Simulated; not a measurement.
Reactions of H$_{9}$N$_{3}$Si$_{2}$ (`N[SiH](N)N[SiH3]`).

Calculated with an electronic-structure code (gas phase, PBE0-D4/def2-TZVP geometries, no zero-point term in ΔE). CCSD(T)/CBS adds triple-zeta CCSD(T) − MP2 to the extrapolated MP2 energy (def2 sets, frozen cores). This one scheme is used for every species. Each species was taken in one conformer, which may not be the lowest.

Problem. Order these by ΔE at CCSD(T)/CBS, lowest first. (An estimate is asked.)
A. `N[SiH](N)N[SiH3]` + `NC[SiH2]N` → `N[SiH2]C(N)[SiH3]` + `N[SiH](N)N`
B. `N[SiH](N)N[SiH3]` + `OC(F)[SiH3]` → `FC([SiH3])O[SiH3]` + `N[SiH](N)N`
C. `N[SiH](N)N[SiH3]` + `CB(N)O` → `CB(N)O[SiH3]` + `N[SiH](N)N`
D. `N[SiH](N)N[SiH3]` + `O[Si]1(Cl)CO1` → `[SiH3]O[Si]1(Cl)CO1` + `N[SiH](N)N`
E. `N[SiH](N)N[SiH3]` + H₂S → `N[SiH](N)S` + `N[SiH3]`
F. `N[SiH](N)N[SiH3]` + `O[SiH3]` → `N[SiH](N)O[SiH3]` + `N[SiH3]`

Solution. F (-55.7 kJ/mol), D (-47.4 kJ/mol), C (-34.7 kJ/mol), B (-26.4 kJ/mol), E (+10.8 kJ/mol), A (+62.4 kJ/mol).

Largest T1 diagnostic: 0.012, for `FC([SiH3])O[SiH3]`.

Wall-clock times of runs on species here: PBE0-D4/def2-TZVP vibrational analysis (9 runs), 2.9 s to 3.1 min each. They ran on 2 to 4 threads of Arm Neoverse V1 or Arm Neoverse V2 (where recorded). Some shared hosts; development build.
